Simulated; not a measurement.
**Which method gave which barrier?**

Saddle point of C$_{2}$H$_{7}$GaO, closed shell (C₂H₇GaO ([CH3][O][GaH][CH3]) → CH₃Ga ([CH3][Ga]) + CH₄O ([CH3][OH]); bonds formed: O2–H4; bonds broken: Ga1–O2, Ga1–H4), PBE0-D4/def2-TZVP structure:

```
11
angstrom
Ga -1.2801 -0.6368 0.4102
O 0.4363 -0.0648 1.2832
C 1.7370 -0.0746 0.7462
H -0.3012 -1.2207 1.5993
C -1.6785 0.3990 -1.2256
H 2.4751 0.0723 1.5411
H 1.8551 0.7323 0.0134
H 1.9696 -1.0228 0.2415
H -0.9179 0.1868 -1.9833
H -2.6607 0.1639 -1.6376
H -1.6347 1.4655 -0.9883
```

Basis: def2-TZVPP, with def2-QZVPP for the basis limit; cores frozen in the correlated methods. Filled d shells of the heavier atoms are correlated. The def2 sets are not built for correlating such inner shells, so the correlated values are less sure here. B3LYP uses VWN-RPA correlation. Extrapolation: Hartree–Fock as exp(−7.88 √X), correlation as X^−2.97. Four methods, as single points on the PBE0-D4 structures, gave these electronic barriers from the start structure: 47.45, 54.03, 62.66, 75.20 kcal/mol.

Problem. The methods were, in alphabetical order, B3LYP-D4, BHLYP-D4, HF, PBE-D4. Which gave which? (Judge from chemistry; the calculation decides.)

Solution. The calculation gives: PBE-D4 47.45; B3LYP-D4 54.03; BHLYP-D4 62.66; HF 75.20 kcal/mol. For comparison, CCSD(T) at an estimated basis limit (MP2 extrapolated from triple and quadruple zeta, plus CCSD(T) − MP2 in triple zeta) gives 57.67 kcal/mol.

The T1 diagnostic stays at or below 0.017. The restricted Hartree–Fock reference is unstable towards an unrestricted one at one or more of these structures.

Labels in which every atom is bracketed show which atoms are joined, not bond orders.

For scale, one of the runs: CCSD(T)/def2-TZVPP, 239 basis functions, launched by `dft run in.yaml --threads 4 --pin off --events-out ev --progress --plain --max-ram 9574MiB`. The run took 46 s on 4 CPU threads of an Intel Xeon 6975P-C (shared host), with 5.1 GiB of host memory at its peak.
